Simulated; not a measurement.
All-electron atom: Mt I in [Hg] 5f14 6p5.75 6d7.25 7s2 (fractional occupations, a model configuration).

Calculated with a radial shooting solver on a logarithmic mesh with Libxc functionals: Dirac Kohn-Sham, LDA (Slater exchange, Perdew-Wang correlation), spin-unpolarised, spherical densities, finite nucleus; open shells fill j = l - 1/2 first; Fermi nuclear charge, rms radius 6.02 fm (estimated from 0.836 A^(1/3) + 0.57 fm).

Energy parts (Ry):
| part | energy |
|---|---|
| total | -87857.9012 |
| kinetic | 121667.5898 |
| electron-nucleus | -239899.3233 |
| Hartree | 31661.3675 |
| exchange-correlation | -1287.5351 |

Orbitals (lengths in bohr, moments of r in powers of bohr; r(90%) holds 90 % of the orbital's charge):
orbital,occ.,eigenvalue (Ry),r(90%),small-component weight
1s1/2,2,-13057.50,0.0196,1.92e-01
2s1/2,2,-2617.509,0.0684,4.70e-02
2p1/2,2,-2548.158,0.0579,4.76e-02
2p3/2,4,-1865.661,0.0751,3.67e-02
3s1/2,2,-695.3454,0.167,1.65e-02
3p1/2,2,-661.4325,0.159,1.66e-02
3p3/2,4,-497.5005,0.190,1.33e-02
3d3/2,4,-443.8514,0.169,1.32e-02
3d5/2,6,-414.8421,0.177,1.25e-02
4s1/2,2,-194.9518,0.346,6.37e-03
4p1/2,2,-178.4857,0.344,6.30e-03
4p3/2,4,-132.2988,0.402,5.03e-03
4d3/2,4,-106.4569,0.399,4.81e-03
4d5/2,6,-98.77734,0.415,4.54e-03
4f5/2,6,-64.77000,0.399,4.20e-03
4f7/2,8,-62.53671,0.406,4.08e-03
5s1/2,2,-48.81591,0.675,2.37e-03
5p1/2,2,-41.56613,0.693,2.27e-03
5p3/2,4,-28.59225,0.812,1.76e-03
5d3/2,4,-17.99302,0.882,1.52e-03
5d5/2,6,-16.12924,0.920,1.41e-03
5f5/2,6,-3.83486,1.17,9.70e-04
5f7/2,8,-3.47259,1.20,9.28e-04
6s1/2,2,-8.19018,1.41,6.61e-04
6p1/2,2,-5.70528,1.54,5.68e-04
6p3/2,3.75,-3.23168,1.91,3.79e-04
6d3/2,4,-0.55187,2.90,1.88e-04
6d5/2,3.25,-0.38770,3.24,1.56e-04
7s1/2,2,-0.60935,3.97,8.62e-05
7p1/2,0,-0.19583,5.50,4.53e-05
7p3/2,0,-0.06224,8.02,2.06e-05

The highest occupied level is 6d5/2 at -5.275 eV. The electron density at the nucleus is 2.662e+07 e/bohr^3.

Cost: the calculation behind this took 0.28 s on one thread (processor not recorded).
